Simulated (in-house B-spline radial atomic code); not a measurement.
Inner levels of einsteinium as electrons are removed. A shift is the extra binding of the orbital against the neutral atom ([Rn] 5f11 7s2). Computed with a B-spline radial code for spherical atoms: non-relativistic Hartree-Fock, average of the configuration, point nuclei.

This level leaves out relativity, spin-orbit splitting included, which matters for heavy ions.

```
  ion  configuration  shift of 3p (eV)  shift of 2s (eV)  shift of 3d (eV)  radius of 3p (bohr)  radius of 2s (bohr)  radius of 3d (bohr)  Σ<r²> (bohr²)  change of density at nucleus (bohr⁻³)
Es70+  [Ar] 3d10 4s1           4271.73           4541.07            4339.5              0.14494             0.063504              0.12504        0.50445                               -1222.05
Es71+      [Ar] 3d10           4372.02           4651.59           4443.01              0.14481             0.063499              0.12491         0.4092                               -4303.72
Es72+       [Ar] 3d9           4537.06           4873.11           4627.59              0.14422             0.063454              0.12425        0.38775                               -4058.58
Es73+       [Ar] 3d8           4703.27           5096.47           4813.63              0.14363             0.063409              0.12361        0.36675                               -3810.17
Es74+       [Ar] 3d7           4870.67           5321.68           5001.15              0.14305             0.063363              0.12297        0.34618                               -3558.52
Es75+       [Ar] 3d6           5039.24           5548.73           5190.14              0.14246             0.063316              0.12233        0.32603                               -3303.62
Es76+       [Ar] 3d5           5208.99           5777.61            5380.6              0.14189             0.063268              0.12171        0.30629                               -3045.45
Es77+       [Ar] 3d4           5379.91           6008.32           5572.52              0.14131              0.06322              0.12109        0.28695                               -2784.02
```

Run times: 9 timed runs behind this took 0.03 to 0.12 s of wall time each (median 0.05 s), on one thread (processor not recorded).
